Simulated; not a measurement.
Question: Coulomb parameter of the 4d shell of the molybdenum ion Mo+ in the model configuration [Kr] 4d3.5 5s1.5, as a second difference U = [E(n + 0.5) + E(n - 0.5) - 2 E(n)] / (0.5)^2 with all orbitals relaxed. "Bare": the charge of the atom changes with n. "Screened": the 5s shell takes up the change at fixed total charge, which measures U(4d,4d) + U(5s,5s) - 2 U(4d,5s). All-electron calculation, scalar-relativistic Kohn-Sham, PBE, spin-unpolarised, spherical densities, finite nucleus; Fermi nuclear charge, rms radius 4.4091 fm. Program: a radial shooting solver on a logarithmic mesh with Libxc functionals. Estimate both.

Answer: U(bare) = 10.411 eV, U(screened by 5s) = 1.409 eV, against the Slater integral F0(4d,4d) = 14.160 eV with frozen orbitals.

Timing: 5 timed runs behind this took 0.14 to 0.15 s of wall time each (median 0.15 s), on one thread of Arm Neoverse N1. The hosts were shared, so the times are rough.
